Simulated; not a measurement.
Task: The mean radii <r> (bohr) of the occupied orbitals of an atom or ion are listed with their occupations. All-electron calculation, scalar-relativistic Kohn-Sham, LB94 model potential, spin-polarised, spherical densities, finite nucleus; Fermi nuclear charge, rms radius of each element as measured or else 0.836 A^(1/3) + 0.57 fm. Program: a radial shooting solver on a logarithmic mesh with Libxc functionals.

orbital  occ.      <r>
1s          2  0.01342
2s          2  0.05631
2p          6  0.05260
3s          2   0.1453
3p          6   0.1497
3d         10   0.1362
4s          2   0.3147
4p          6   0.3392
4d         10   0.3513
4f         14   0.3453
5s          2   0.6457
5p          6   0.7236
5d         10   0.8281
6s          2    1.251

Name the element and its charge. Open shells, if any, are filled with parallel spins first.

Result: Z = 93, neptunium, charge +13: Np13+ in [Hg]. The 1s radius gives Z: for a bare nucleus <r> = (2 gamma + 1)/(2Z) with gamma = sqrt(1 - (Z/c)^2), 0.01327 bohr for Z = 93, and screening makes it slightly larger (0.01342 here). The occupations add up to 80, and the charge is Z minus that.

Cost: the calculation behind this took 0.56 s of wall time on one thread (processor not recorded).
